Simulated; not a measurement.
A structure relaxed at r2SCAN-D4/def2-SVP, charge 0, singlet:

```
atom   x (Å)   y (Å)   z (Å)
  B1   1.010  -0.274   0.257
  B2  -0.314   0.214   1.192
  B3  -0.703  -0.812  -0.098
  C4  -0.224   0.842  -0.193
  C5   0.300  -0.229  -1.100
  H6  -0.463   1.845  -0.562
  H7   2.157  -0.375   0.582
  H8   0.510  -0.196  -2.164
  H9  -0.646   0.549   2.287
 H10  -1.627  -1.563  -0.202
```

Q: Give its formula, name or SMILES and point group.

A: closo-1,2-C2B3 (C2H5B3). Point group Cs (tolerance 0.1 Å).

Q: Summarise the bond lengths by kind (pairs closer than 1.2 times the sum of covalent radii, bridged metal pairs left out).

A: 5 × B–C 1.52 to 1.72 Å; 3 × B–B 1.69 to 1.83 Å; 1 × C–C 1.50 Å; 3 × B–H 1.19 to 1.20 Å; 2 × C–H 1.09 to 1.10 Å.

Another isomer (singlet) lies 1.50 eV lower at PBE0-D4/def2-TZVP; other spin states weren't run for this one.

The r2SCAN-D4/def2-SVP relaxation behind this (10 atoms in its input) took 25 s (wall time) on 2 threads of Arm Neoverse V1. The host was shared with other jobs. The program was a development build.
